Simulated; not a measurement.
Th3+, 87 electrons, occupied as [Rn] 5f1.

Calculated with a radial shooting solver on a logarithmic mesh with Libxc functionals: Dirac Kohn-Sham, BLYP, spin-unpolarised, spherical densities, point nucleus; open shells fill j = l - 1/2 first.

Energy parts (eV):
| part | energy |
|---|---|
| total | -722094.53 |
| kinetic | 875951.31 |
| electron-nucleus | -1854123.39 |
| Hartree | 268607.08 |
| exchange-correlation | -12529.52 |

Orbitals (lengths in bohr, moments of r in powers of bohr):
[
 {"orbital": "1s1/2", "occ.": "2", "eigenvalue (eV)": "-109844.1", "<r^4>": "2.195e-07", "<1/r>": "118.3", "<r>": "0.01408", "small-component weight": "1.21e-01"},
 {"orbital": "2s1/2", "occ.": "2", "eigenvalue (eV)": "-20360.07", "<r^4>": "0.00003014", "<1/r>": "29.76", "<r>": "0.05841", "small-component weight": "2.84e-02"},
 {"orbital": "2p1/2", "occ.": "2", "eigenvalue (eV)": "-19615.23", "<r^4>": "0.00001737", "<1/r>": "29.65", "<r>": "0.04745", "small-component weight": "2.85e-02"},
 {"orbital": "2p3/2", "occ.": "4", "eigenvalue (eV)": "-16179.41", "<r^4>": "0.00003171", "<1/r>": "22.22", "<r>": "0.05741", "small-component weight": "2.43e-02"},
 {"orbital": "3s1/2", "occ.": "2", "eigenvalue (eV)": "-5114.077", "<r^4>": "0.001074", "<1/r>": "10.84", "<r>": "0.1520", "small-component weight": "9.73e-03"},
 {"orbital": "3p1/2", "occ.": "2", "eigenvalue (eV)": "-4776.744", "<r^4>": "0.0009160", "<1/r>": "10.74", "<r>": "0.1430", "small-component weight": "9.67e-03"},
 {"orbital": "3p3/2", "occ.": "4", "eigenvalue (eV)": "-3989.777", "<r^4>": "0.001421", "<1/r>": "8.775", "<r>": "0.1610", "small-component weight": "8.44e-03"},
 {"orbital": "3d3/2", "occ.": "4", "eigenvalue (eV)": "-3452.973", "<r^4>": "0.0009054", "<1/r>": "8.679", "<r>": "0.1390", "small-component weight": "8.33e-03"},
 {"orbital": "3d5/2", "occ.": "6", "eigenvalue (eV)": "-3291.576", "<r^4>": "0.001028", "<1/r>": "8.275", "<r>": "0.1443", "small-component weight": "8.02e-03"},
 {"orbital": "4s1/2", "occ.": "2", "eigenvalue (eV)": "-1298.137", "<r^4>": "0.02213", "<1/r>": "4.639", "<r>": "0.3314", "small-component weight": "3.49e-03"},
 {"orbital": "4p1/2", "occ.": "2", "eigenvalue (eV)": "-1147.423", "<r^4>": "0.02270", "<1/r>": "4.525", "<r>": "0.3303", "small-component weight": "3.39e-03"},
 {"orbital": "4p3/2", "occ.": "4", "eigenvalue (eV)": "-944.5934", "<r^4>": "0.03399", "<1/r>": "3.850", "<r>": "0.3664", "small-component weight": "2.91e-03"},
 {"orbital": "4d3/2", "occ.": "4", "eigenvalue (eV)": "-703.7661", "<r^4>": "0.03629", "<1/r>": "3.667", "<r>": "0.3643", "small-component weight": "2.71e-03"},
 {"orbital": "4d5/2", "occ.": "6", "eigenvalue (eV)": "-666.2796", "<r^4>": "0.04064", "<1/r>": "3.525", "<r>": "0.3753", "small-component weight": "2.59e-03"},
 {"orbital": "4f5/2", "occ.": "6", "eigenvalue (eV)": "-350.3366", "<r^4>": "0.04574", "<1/r>": "3.248", "<r>": "0.3677", "small-component weight": "2.25e-03"},
 {"orbital": "4f7/2", "occ.": "8", "eigenvalue (eV)": "-340.7822", "<r^4>": "0.04836", "<1/r>": "3.194", "<r>": "0.3732", "small-component weight": "2.20e-03"},
 {"orbital": "5s1/2", "occ.": "2", "eigenvalue (eV)": "-299.2431", "<r^4>": "0.4177", "<1/r>": "2.038", "<r>": "0.6981", "small-component weight": "1.09e-03"},
 {"orbital": "5p1/2", "occ.": "2", "eigenvalue (eV)": "-241.9519", "<r^4>": "0.5110", "<1/r>": "1.924", "<r>": "0.7291", "small-component weight": "9.99e-04"},
 {"orbital": "5p3/2", "occ.": "4", "eigenvalue (eV)": "-195.5094", "<r^4>": "0.7743", "<1/r>": "1.676", "<r>": "0.8089", "small-component weight": "8.39e-04"},
 {"orbital": "5d3/2", "occ.": "4", "eigenvalue (eV)": "-112.0537", "<r^4>": "1.390", "<1/r>": "1.448", "<r>": "0.9170", "small-component weight": "6.52e-04"},
 {"orbital": "5d5/2", "occ.": "6", "eigenvalue (eV)": "-105.2679", "<r^4>": "1.577", "<1/r>": "1.396", "<r>": "0.9459", "small-component weight": "6.17e-04"},
 {"orbital": "6s1/2", "occ.": "2", "eigenvalue (eV)": "-64.6084", "<r^4>": "10.12", "<1/r>": "0.8579", "<r>": "1.546", "small-component weight": "2.63e-04"},
 {"orbital": "6p1/2", "occ.": "2", "eigenvalue (eV)": "-48.2889", "<r^4>": "16.23", "<1/r>": "0.7600", "<r>": "1.725", "small-component weight": "2.10e-04"},
 {"orbital": "6p3/2", "occ.": "4", "eigenvalue (eV)": "-40.5443", "<r^4>": "25.78", "<1/r>": "0.6638", "<r>": "1.938", "small-component weight": "1.68e-04"},
 {"orbital": "5f5/2", "occ.": "1", "eigenvalue (eV)": "-22.6199", "<r^4>": "18.84", "<1/r>": "0.8420", "<r>": "1.578", "small-component weight": "2.44e-04"},
 {"orbital": "5f7/2", "occ.": "0", "eigenvalue (eV)": "-21.9917", "<r^4>": "20.78", "<1/r>": "0.8218", "<r>": "1.616", "small-component weight": "2.33e-04"}
]

The highest occupied level is 5f5/2 at -22.620 eV. For comparison, the ionisation energy in NIST's Atomic Spectra Database is 28.65 eV (measured). In exact Kohn-Sham theory the highest level is minus the ionisation energy, but local and semilocal functionals leave it too shallow, through self-interaction and a potential that decays too fast; potentials with the right tail come closer. The density falls to 0.001 e/bohr^3 at r = 3.70 bohr.

Beside tabulated values, note that spin-unpolarised runs miss the spin-polarisation part of the exchange energy of open shells.

The run behind this took 0.28 s of wall time on one thread (processor not recorded).
